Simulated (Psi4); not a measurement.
Input for Psi4:
```
memory 2 GB

molecule mol {
0 1
C     0.895568   -0.626932    0.008948
C     2.362496   -0.211158    0.028295
C    -0.008376    0.594253    0.001829
H     0.672448   -1.235995    0.886785
H     0.694098   -1.230258   -0.878038
H     3.001061   -1.090297    0.033271
Cl   -1.726146    0.108846   -0.020821
H     2.603733    0.384592   -0.849005
H     2.582092    0.378857    0.915103
H     0.135530    1.199972    0.896784
H     0.157393    1.205765   -0.885371
}

set {
  basis cc-pvdz
  reference rhf
  freeze_core true
}

energy('fno-ccsd(t)')
print_variables()
```

Question: What does this run give for the number of basis functions, nuclear repulsion energy, total energy, coupled-cluster correlation energy (without the perturbative part), MP2 correlation energy?

Answer: 
```json
{
 "number_of_basis_functions": "95",
 "nuclear_repulsion_energy": "159.3134 Eh",
 "total_energy": "-577.8391 Eh",
 "coupled-cluster correlation energy (without the perturbative part)": "-0.6262 Eh",
 "MP2 correlation energy": "-0.5712 Eh"
}
```

Question: Roughly what does it cost on one core?

Answer: around 70 core-seconds (rough).
